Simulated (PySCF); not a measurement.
C$_{2}$H$_{9}$BS (SMILES CBC.S), singlet, at a GFN2-xTB geometry. Base run: CAMB3LYP/6-31G, TDA in PySCF.

The PySCF input:
```python
from pyscf import gto, scf, dft, tdscf

mol = gto.M(
    atom='''
B     0.748763    0.370810   -0.205180
H     1.708849   -0.243772   -0.520304
C     0.808439    1.118671    1.210880
H     1.532446    1.930489    1.161832
H     1.129424    0.466817    2.022710
H    -0.141641    1.565294    1.505444
C    -0.031636    1.135455   -1.381407
H     0.561286    1.993292   -1.694880
H    -1.003318    1.528071   -1.078067
H    -0.186245    0.527870   -2.274488
S    -0.589970   -1.317318    0.222961
H    -1.657813   -0.541976    0.413824
H    -0.908107   -1.527801   -1.054387
''',
    basis='6-31g',
    charge=0,
    spin=0,
    verbose=3,
)

mf = dft.RKS(mol)
mf.xc = 'camb3lyp'
mf.kernel()
td = mf.TDA()
td.nstates = 5
td.kernel()
td.analyze()
```

Variants of this job, named by their change:

```csv
change,first excitation (eV),oscillator strength of the first,second (eV),core-seconds (rough)
base,7.17,0.001,7.73,40
nstates = 15,7.17,0.001,7.73,60
functional = hf,[?],0.001,[?],2
conv_tol = 1e-3,7.17,0.001,7.73,30
functional = pbe,5.88,0.004,5.95,10
guess vectors = 13 for 5 states,7.17,0.001,7.73,30
functional = b3lyp,[?],[?],[?],20
functional = wb97x,7.34,0.001,8.05,50
states = triplets,[?],-,[?],40
response = full linear response,7.16,0.001,7.71,90
```

**Question.** Fill in the missing entries.

**Answer.** 
- functional = hf, first excitation (eV): 7.85
- functional = hf, second (eV): 8.81
- functional = b3lyp, first excitation (eV): 6.81
- functional = b3lyp, oscillator strength of the first: 0.005
- functional = b3lyp, second (eV): 6.91
- states = triplets, first excitation (eV): 6.71
- states = triplets, second (eV): 7.06

An iterative solver can miss low states, so a row lists the states that it found.
